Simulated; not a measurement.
Results of a calculation; reference values are marked as such.
All-electron atom: V+ in [Ar] 3d4 (the NIST ground configuration).

Code: a radial shooting solver on a logarithmic mesh with Libxc functionals. Model: non-relativistic Kohn-Sham, LDA (Slater exchange, VWN5 correlation), spin-unpolarised, spherical densities, point nucleus.

Energy parts (hartree):
total: -941.41946
kinetic: 940.12353
electron-nucleus: -2231.37998
Hartree: 392.74405
exchange-correlation: -42.90706

Orbitals (lengths in bohr, moments of r in powers of bohr):
| orbital | occ. | eigenvalue (hartree) | <r^4> | <r> | <1/r> |
|---|---|---|---|---|---|
| 1s | 2 | -195.3345 | 0.00009366 | 0.06717 | 22.48 |
| 2s | 2 | -21.89489 | 0.02313 | 0.3118 | 4.724 |
| 2p | 6 | -18.51779 | 0.01790 | 0.2754 | 4.673 |
| 3s | 2 | -2.63407 | 1.906 | 0.9652 | 1.460 |
| 3p | 6 | -1.72387 | 2.863 | 1.034 | 1.332 |
| 3d | 4 | -0.34221 | 28.85 | 1.537 | 0.9132 |
| 4s | 0 | -0.35189 | 212.3 | 3.182 | 0.4079 |
| 4p | 0 | -0.21610 | 549.0 | 3.995 | 0.3215 |
| 4d | 0 | -0.07509 | 7712 | 7.621 | 0.1802 |

The highest occupied level is 3d at -9.312 eV. The configuration is held as typed, so some empty levels lie below it. Virial ratio -V/T = 2.00138. The electron density at the nucleus is 8136 e/bohr^3.

Cost: the run behind this took 0.11 s of wall time on one thread (processor not recorded).
